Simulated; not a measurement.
Bk50+, configuration [Kr] 4d10 4f1. Calculated with a radial shooting solver on a logarithmic mesh with Libxc functionals: scalar-relativistic Kohn-Sham, r2SCAN, spin-polarised, spherical densities, finite nucleus; open shells are filled with parallel spins first (spin-orbit coupling, left out, can overturn this in heavy ions); meta-GGA in the generalised Kohn-Sham scheme; Fermi nuclear charge, rms radius 5.82 fm (estimated from 0.836 A^(1/3) + 0.57 fm).

Unscreened Slater integrals over Kohn-Sham orbitals (cm^-1). They are taken over the spin-up orbitals. Empty in this configuration: 5s.

integral,value
"F0(4f,4f)",725410
"F2(4f,4f)",391320
"F4(4f,4f)",257290
"F6(4f,4f)",188910
"F0(4f,4d)",685630
"F2(4f,4d)",341070
"F4(4f,4d)",221320
"G1(4f,4d)",339170
"G3(4f,4d)",237750
"G5(4f,4d)",175860
"F0(4f,4p)",686100
"F2(4f,4p)",345500
"G2(4f,4p)",267610
"G4(4f,4p)",198440
"F0(4f,4s)",710120
"G3(4f,4s)",251280
"F0(4f,5s)",481320
"G3(4f,5s)",50288
"F0(4d,4d)",664110
"F2(4d,4d)",337980
"F4(4d,4d)",230310
"F0(4d,4p)",663710
"F2(4d,4p)",339280
"G1(4d,4p)",422120
"G3(4d,4p)",270470
"F0(4d,4s)",683180
"G2(4d,4s)",340290
"F0(4d,5s)",473570
"G2(4d,5s)",56799
"F0(4p,4p)",665270
"F2(4p,4p)",345520
"F0(4p,4s)",684310
"G1(4p,4s)",456020
"F0(4p,5s)",473830
"G1(4p,5s)",49971
"F0(4s,4s)",706110
"F0(4s,5s)",480120
"G0(4s,5s)",36246
"F0(5s,5s)",401170

Derived for the open shells (J is the average intra-shell exchange parameter used in DFT+U). 4f: F4/F2 = 0.657, F6/F2 = 0.483, J = (286 F2 + 195 F4 + 250 F6)/6435 = 32530 cm^-1.

Timing: the run behind this took 0.24 s on one thread (processor not recorded).
